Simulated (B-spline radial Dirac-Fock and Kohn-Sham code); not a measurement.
**How the binding energies of Db⁷³⁺ add up**

System: Db⁷³⁺, 1s2 2s2 2p6 3s2 3p6 3d10 4s2 4p2 (predicted ground configuration); nuclear rms radius 5.9599 fm (A = 268).

Level of theory: Dirac-Fock (average of configuration) total-energy differences with a finite nucleus, the Breit interaction including its frequency dependence, and self-energy and vacuum-polarisation corrections; a B-spline atomic structure program. Correlation energy is missing from these numbers. Energies are counted from the vacuum level.

All terms are in eV, carry their sign (relaxation lowers the binding energy) and add up to the binding energy; ⟨r⟩ is the mean radius of the orbital in the initial state.

```tsv
subshell	−ε (Koopmans)	relaxation	Gaunt	retardation	QED	binding energy	⟨r⟩ (bohr)
K	167128.2	-69.63	-852.99	82.22	-414.65	165873.1	0.011
L1	37143.7	-25.07	-114.77	9.66	-75.71	36937.8	0.045
L2	36157.1	-31.39	-188.22	14.98	-12.02	35940.5	0.036
L3	28547.2	-23.05	-109.72	28.03	-11.23	28431.2	0.048
M1	13288.3	-4.86	-27.34	2.71	-18.24	13240.6	0.117
M2	12845.6	-6.08	-42.63	2.95	-3.55	12796.3	0.109
M3	10943.1	-4.08	-24.88	6.61	-3.52	10917.2	0.129
M4	10298.9	-5.87	-19.34	2.08	0.90	10276.7	0.110
M5	9945.1	-5.10	-14.19	2.28	0.11	9928.2	0.116
N1	6490.3	-0.55	-9.76	1.12	-6.27	6474.8	0.234
N2,3	5859.5	-0.50	-10.68	2.13	-1.25	5849.2	0.256
```

For the deepest level, K (1s), the Breit terms make up -0.465 % of the binding energy, QED -0.250 % and orbital relaxation -0.042 %.

Going to the tabulated ground configuration of the next ion removes an electron from N2,3 (4p), computed at 5849.2 eV. NIST lists 6280 ± 90 eV as the ionisation energy of this species (theoretical), +430.79 eV from the computed value. Where a p, d or f shell is open in either ion the computed value averages over both j values and all terms, while the table refers to the lowest levels; that difference holds spin-orbit splitting (largest in heavy or highly charged ions), term energies where several electrons share open shells, and correlation, and it can reach 10 % or more.
